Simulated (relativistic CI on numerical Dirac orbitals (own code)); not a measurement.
One change at a time: Fm27+

Base calculation: Dirac-Coulomb-Breit CI, orbitals from a KLI potential per configuration, model QED (radiative potential, 1s self-energy scaled to tabulated hydrogen-like ionisation energies), unscaled Slater integrals.

Configurations in the expansion (outside the closed core [Kr] 4d10 4f14): 5s2.5p6.5d5, 5s2.5p6.5d4.5f, 5s2.5p5.5d6, 5s2.5p6.5d4.6s, 5s2.5p6.5d4.5g, 5s.5p6.5d6, 5s2.5p5.5d5.5f, 5s2.5p6.5d4.6p, 5s2.5p6.5d3.5f.6s, 5s2.5p5.5d5.5g, 5s.5p6.5d5.5f, 5s2.5p6.5d3.6s.6p, 5s2.5p6.5d4.6d, 5s2.5p6.5d4.7s, 5s2.5p6.5d3.6s2, 5s2.5p6.5d2.5f.6s2, 5s2.5p6.5d2.5g.6s2, 5s2.5p5.5d3.5f.6s2, 5p6.5d7, 5p5.5d8, 5p5.5d7.5f. Double excitations out of closed p, d and f shells are left out; levels of such configurations are missing from the list, as are those of other unlisted configurations, and high levels can miss mixing partners. These lack a partner that the ground configuration has and come out too high: 5s2.5p5.5d5.5g.

Variants: (1) configuration mixing switched off. Shifts of the energy above 5s2.5p6.5d5 4P_5/2, in cm⁻¹, for the lowest level and the first level of each name with at least 55 % of one term (blank where a level changes its place among those of its configuration and J or its character, or is not in the variant):

```
               Level     Base    Δ(1)
  5s2.5p6.5d5 4P_5/2        0       0
  5s2.5p6.5d5 2D_3/2   216337   -1650
  5s2.5p6.5d5 4G_9/2   283851   +3785
 5s2.5p6.5d5 2I_13/2   292434   +5519
  5s2.5p6.5d5 4D_1/2   292539   +2214
  5s2.5p6.5d5 2G_7/2   317355   +4156
  5s2.5p6.5d5 4F_5/2   323304     -32
  5s2.5p6.5d5 2P_3/2   388189   +3208
5s2.5p5.5d6 4H°_13/2  1289123  -12214
5s2.5p5.5d6 4I°_15/2  1315460  -13256
```

At this charge energies of transitions that change n are usually good to better than 1 %, and those within a shell (Δn = 0) to a few per cent. Terms inside the open d or f shell come out 10 to 20 % too wide with unscaled integrals.

Ionisation energy from the two ground configurations alone: base 782.126 eV. The NIST ASD value (theoretical) is 782 eV.

LS names give the leading component of a level, which can be under half, so a name can repeat, a term be missing and a line seem to break the LS rules.

Run times: of two timed runs behind this, the shorter took 17 s of wall time and the longer 18 s, on one thread of Arm Neoverse V1. The hosts were shared, so the times are rough.
